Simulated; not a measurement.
The numbers below are computed, except where a source is named.
Task: Fm+, configuration [Rn] 5f12 7s1. Code: a radial shooting solver on a logarithmic mesh with Libxc functionals. Model: Dirac Kohn-Sham, LDA (Slater exchange, Perdew-Wang correlation), spin-unpolarised, spherical densities, point nucleus; open shells fill j = l - 1/2 first. Some entries of the table are withheld. Estimate them.

| orbital | occ. | eigenvalue (hartree) | <r^2> (bohr^2) | <1/r> (bohr^-1) |
|---|---|---|---|---|
| 1s1/2 | 2 | -5235.707 | 0.0002042 | 144.9 |
| 2s1/2 | 2 | -1010.383 | 0.002967 | 37.33 |
| 2p1/2 | 2 | -976.4514 | 0.002004 | 37.14 |
| 2p3/2 | 4 | -761.4579 | 0.003161 | 25.11 |
| 3s1/2 | 2 | -261.7130 | 0.01930 | 13.40 |
| 3p1/2 | 2 | -246.3708 | 0.01719 | 13.27 |
| 3p3/2 | 4 | -195.7515 | 0.02322 | 10.07 |
| 3d3/2 | 4 | -172.4294 | (1) | 9.975 |
| 3d5/2 | 6 | -162.7165 | (2) | 9.395 |
| 4s1/2 | 2 | -69.88641 | 0.08804 | 5.742 |
| 4p1/2 | 2 | -62.83080 | 0.08693 | 5.619 |
| 4p3/2 | 4 | -49.07959 | 0.1128 | 4.520 |
| 4d3/2 | 4 | -38.16676 | (3) | (4) |
| 4d5/2 | 6 | -35.73042 | (5) | (6) |
| 4f5/2 | 6 | -21.33437 | 0.1062 | 3.908 |
| 4f7/2 | 8 | -20.65753 | 0.1098 | 3.831 |
| 5s1/2 | 2 | -16.23299 | 0.3590 | 2.610 |
| 5p1/2 | 2 | -13.32744 | 0.3829 | 2.493 |
| 5p3/2 | 4 | -9.74397 | 0.4981 | 2.069 |
| 5d3/2 | 4 | -5.55459 | 0.6026 | 1.849 |
| 5d5/2 | 6 | -5.02659 | 0.6503 | 1.765 |
| 6s1/2 | 2 | (7) | 1.760 | 1.078 |
| 6p1/2 | 2 | -1.59906 | 2.215 | 0.9516 |
| 6p3/2 | 4 | -1.05768 | 3.240 | 0.7631 |
| 5f5/2 | 6 | -0.47328 | (8) | 1.228 |
| 5f7/2 | 6 | -0.40125 | (9) | 1.184 |
| 7s1/2 | 1 | -0.36360 | 13.38 | 0.3624 |

Result: 
(1) 3d3/2 <r^2> (bohr^2): 0.01723
(2) 3d5/2 <r^2> (bohr^2): 0.01881
(3) 4d3/2 <r^2> (bohr^2): 0.1097
(4) 4d3/2 <1/r> (bohr^-1): 4.350
(5) 4d5/2 <r^2> (bohr^2): 0.1175
(6) 4d5/2 <1/r> (bohr^-1): 4.144
(7) 6s1/2 eigenvalue (hartree): -2.45660
(8) 5f5/2 <r^2> (bohr^2): 1.510
(9) 5f7/2 <r^2> (bohr^2): 1.662

The calculation behind this took 0.3 s of wall time on one thread (processor not recorded).
